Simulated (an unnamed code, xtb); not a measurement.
PBE-D3(BJ) against CCSD(T) for [SnH3]−, multiplicity 1. Each level is taken at its own relaxed geometries (xtb for GFN-FF, GFN1-xTB; the unnamed code for the rest; where no basis is named, def2-TZVPD with def2 ECPs; correlated levels with the program's default frozen cores; DFT functionals carry a dispersion term only where D3 is named).

The structure compared is the lowest at CCSD(T) among those that both levels reach and that pass the checks made (modes over 15 cm⁻¹, clear bonding, no singlet with degenerate open orbitals and, where defined, T1 under 0.022 for singlets or 0.03 for open shells and <S²> within 0.1 of the pure value). Its geometry at CCSD(T):

```xyz
4

Sn     0.0000     0.0000     0.7381
H      1.4947     0.0000    -0.2461
H     -0.7473     1.2944    -0.2461
H     -0.7473    -1.2944    -0.2461
```
Charge -1, spin multiplicity 1.

| quantity | GFN-FF | GFN1-xTB | HF | PBE-D3(BJ) | MP2 | CCSD(T) | PBE-D3(BJ) − CCSD(T) |
|---|---|---|---|---|---|---|---|
| D3h saddle (trigonal planar; mode on H atoms) above the C3v minimum (kcal/mol) | - | - | - | 36.9 | - | 35.9 | +1.0 |
| mean Sn–H bond (Å) | 1.734 | 1.839 | 1.796 | 1.817 | 1.772 | 1.790 | +0.028 |
| highest mode (cm⁻¹) | - | 1615 | 1657 | 1506 | 1675 | 1607 | -100 |
| harmonic zero-point energy (kcal/mol) | - | 10.43 | 10.45 | 9.48 | 10.48 | 10.08 | -0.60 |

A dash: that level gave no like point that passes the checks, or, for GFN-FF, its modes and saddle points are not compared.

Energy differences are electronic, without zero-point terms. The ab initio and DFT runs are restricted. Only some starts were tried; other isomers or loose complexes may lie lower. Modes are matched by rank, not by symmetry. 

CCSD(T) is a level with limits of its own, so these are differences from it and not errors. Differences are taken before rounding.
CCSD(T): The log notes that the restricted HF determinant, a minimum among restricted ones, is lowered by spin polarisation, as is common in HF with low-lying triplets, stretched bonds or diradicals.
CCSD(T): Frozen orbitals beyond the core potentials: 4.
GFN-FF builds its bonding topology from the geometry at which each relaxation starts.
Bonds are judged by distance (1.2 times the sum of covalent radii, 1.32 for bridging hydrogen, 1.5 where pieces are held stiffly; atoms across a flat four-ring of two O, N, S or halogen bridges, and doubly bridged s-block atoms, are not joined).
